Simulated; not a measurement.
Reactions of C$_{3}$H$_{7}$B$_{2}$F, SMILES `BC=C(B)CF`.

Isolated molecules relaxed with PBE0-D4/def2-TZVP; ΔE leaves out vibrations. CCSD(T)/CBS is the MP2 limit (def2-TZVPP, def2-QZVPP) plus CCSD(T) − MP2 in def2-TZVPP, frozen cores. This one scheme is used for every species. Double bonds are as drawn, so ΔE can hold a change between cis and trans. Functionals use def2-TZVPP. B3LYP here is the variant with VWN-RPA as its local correlation; programs differ in this. One conformer a species, not always the lowest. Close contacts that the SMILES don't draw, and that count in the energies: F···B 1.81 Å in `B/C=C(/B)CF`.

| reaction | ωB97X-V (kJ/mol) | B3LYP-D4 (kJ/mol) | CCSD(T)/CBS(def2) (kJ/mol) |
| --- | --- | --- | --- |
| `B/C=C(/B)CF` + `CCN` → `BNCC` + `B/C=C/CF` | -126 | -133 | -129 |
| `B/C=C(/B)CF` + `OCF` → `BOCF` + `B/C=C/CF` | -105 | -109 | -106 |
| `B/C=C(/B)CF` + `CNCF` → `BN(C)CF` + `B/C=C/CF` | -111 | -115 | -116 |
| `B/C=C(/B)CF` + `NC[SiH3]` → `FCNC[SiH3]` + `B/C=C/B` | 19 | 15 | 17 |
| `B/C=C(/B)CF` + `C=N[SiH2]C` → `B[SiH](C)N=C` + `B/C=C/CF` | 57 | 56 | 56 |
| `B/C=C(/B)CF` + `BO` → `BOCF` + `B/C=C/B` | 54 | 51 | 54 |
| `B/C=C(/B)CF` + `CBCl` → `BCBCl` + `B/C=C/CF` | 16 | 15 | 14 |

Largest T1 diagnostic: 0.014, for `BO`.

Wall times of runs on species here (5 to 13 atoms): PBE0-D4/def2-TZVPP single point (16 runs), 0.65 to 3.7 s each; PBE0-D4/def2-TZVP vibrational analysis (12 runs), 13 s to 6.8 min each. They ran on 2 to 4 threads of various AMD EPYC and Arm Neoverse processors (where recorded). Some hosts were shared, so the times are rough. The program was a development build.
